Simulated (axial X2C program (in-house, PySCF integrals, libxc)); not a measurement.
## Spin–orbit effects down a group: molecules with P (ions), PBE0

All values come from calculations with an in-house relativistic program for diatomic molecules, spin-free (one-electron X2C) or two-component (2c: spin–orbit coupling with atomic mean-field Coulomb and Gaunt terms, which also bring small scalar terms), in Dyall basis sets with cores contracted in-house; open shells are unrestricted.

Basis sets: Cs dyall-cv3z, Fr dyall-cv3z, H dyall-v3z, K dyall-cv3z, Li dyall-cv3z, Na dyall-cv3z, P dyall-v3z, Rb dyall-cv3z.

```csv
molecule,spin-free state,Re (Å),ωe (cm⁻¹),De (eV),2c state,Re 2c (Å),ωe 2c (cm⁻¹),De 2c (eV)
PH⁺,"M_S = 1/2, Λ = 1",1.438,2359.8,3.36,Ω = 1/2,1.438,2359.3,3.38
LiP⁺,"M_S = 3/2, Λ = 0",2.642,253.1,0.44,Ω = 3/2,2.642,253.1,0.44
NaP⁺,"M_S = 3/2, Λ = 0",3.032,132.0,0.27,Ω = 3/2,3.032,132.0,0.27
KP⁺,"M_S = 3/2, Λ = 0",3.492,84.5,0.15,Ω = 3/2,3.493,84.5,0.15
RbP⁺,"M_S = 3/2, Λ = 0",3.666,66.7,0.13,Ω = 3/2,3.666,66.7,0.13
CsP⁺,"M_S = 3/2, Λ = 0",3.860,56.5,0.11,Ω = 3/2,3.859,56.6,0.11
FrP⁺,"M_S = 3/2, Λ = 0",3.923,53.7,0.10,Ω = 3/2,3.907,54.5,0.10
```

Q: Work out the shifts from the spin-free to the two-component result.

A: 

```csv
molecule,2c state,ΔRe (Å),Δωe (cm⁻¹),ΔDe (eV)
PH⁺,Ω = 1/2,0.000,-0.5,0.02
LiP⁺,Ω = 3/2,0.000,0.0,0.00
NaP⁺,Ω = 3/2,0.000,0.0,0.00
KP⁺,Ω = 3/2,0.001,0.0,0.00
RbP⁺,Ω = 3/2,0.000,0.0,0.00
CsP⁺,Ω = 3/2,-0.001,0.1,0.00
FrP⁺,Ω = 3/2,-0.016,0.8,0.00
```

Shifts of one unit in the last digit are rounding.

Fragments in 2c: P+ + H, P + Li+, P + Na+, K+ + P, Rb+ + P, Cs+ + P, Fr+ + P. Each entry is the lowest single determinant of a limited PBE0 search at one distance. De goes to single-determinant-based atoms at the same level (for ions the charge split of lowest energy) and is withheld (n/a) where an atom does not fit its ground term or J level. Main or longest-lived isotopes. One determinant is a doubtful description, or other states lie close, for LiP⁺, NaP⁺, KP⁺, RbP⁺, CsP⁺, FrP⁺; these need not be ground states, and all values refer to the states named. With several unpaired electrons the Ω given is that of one determinant, not necessarily of the lowest component. Some light 2c atoms are not at their ground J level, so De misses part of their lowering (0.04 eV or less). The functionals have no current term, which raises determinants with orbital currents.

Time and hardware: 14 timed runs behind this (inputs of 2 atoms) needed 1.2 to 11 s of wall time each (median 2.3 s), on one thread of various Arm Neoverse and Intel Xeon processors (where recorded). Some hosts were shared with other jobs, which can slow a run.
